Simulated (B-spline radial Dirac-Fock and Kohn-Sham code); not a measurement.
## Compton profile of Md³⁸⁺

System: mendelevium as Md³⁸⁺, configuration 1s2 2s2 2p6 3s2 3p6 3d10 4s2 4p6 4d10 4f14 5s2 5p1.

These are calculated numbers from a B-spline atomic structure program; the model is the impulse approximation on configuration-average Dirac-Fock orbitals. pz is in atomic units of momentum; subshell profiles are per electron, for a selection of subshells; open shells are spread over both j values by their weights.

| pz | J total | J 3p3/2 | J 5s1/2 | J 5p1/2 | J 5p3/2 |
| --- | --- | --- | --- | --- | --- |
| 0 | 2.718 | 0.0336 | 0.165 | 0.108 | 0.117 |
| 0.3 | 2.712 | 0.0336 | 0.162 | 0.108 | 0.117 |
| 0.42 | 2.706 | 0.0336 | 0.160 | 0.108 | 0.117 |
| 0.61 | 2.694 | 0.0336 | 0.155 | 0.108 | 0.117 |
| 0.88 | 2.669 | 0.0336 | 0.145 | 0.108 | 0.116 |
| 1.3 | 2.615 | 0.0336 | 0.124 | 0.106 | 0.114 |
| 1.8 | 2.536 | 0.0336 | 0.0967 | 0.101 | 0.107 |
| 2.6 | 2.394 | 0.0335 | 0.0571 | 0.0862 | 0.0865 |
| 3.7 | 2.212 | 0.0332 | 0.0289 | 0.0547 | 0.0488 |
| 5.3 | 1.973 | 0.0323 | 0.0241 | 0.0201 | 0.0176 |
| 7.7 | 1.550 | 0.0290 | 0.0137 | 0.0123 | 0.0139 |
| 11 | 1.003 | 0.0215 | 0.00376 | 0.00637 | 0.00443 |
| 16 | 0.5420 | 0.00965 | 0.00254 | 0.00141 | 0.00177 |
| 23 | 0.2645 | 0.00240 | 0.000428 | 0.000967 | 0.000696 |
| 33 | 0.1166 | 0.00149 | 0.000308 | 0.000152 | 0.000131 |
| 47 | 0.04716 | 0.00103 | 7.12e-05 | 8.00e-05 | 0.000105 |
| 67 | 0.01798 | 0.000325 | 1.13e-05 | 4.82e-05 | 3.57e-05 |
| 97 | 0.006645 | 5.42e-05 | 9.54e-06 | 1.40e-05 | 5.91e-06 |

J(0) = 2.718. The 5s1/2 subshell gives the largest part, 12 %.

Mean momentum ⟨p⟩ by subshell (a.u.): 1s1/2 135, 2s1/2 47.9, 2p1/2 61.5, 2p3/2 46.2, 3s1/2 23.3, 3p1/2 27.6, 3p3/2 23.1, 3d3/2 27.7, 3d5/2 26.4, 4s1/2 12.7, 4p1/2 14.3, 4p3/2 12.5, 4d3/2 14.2, 4d5/2 13.7, 4f5/2 15.2, 4f7/2 15.0, 5s1/2 7.61, 5p1/2 8.28, 5p3/2 7.57.
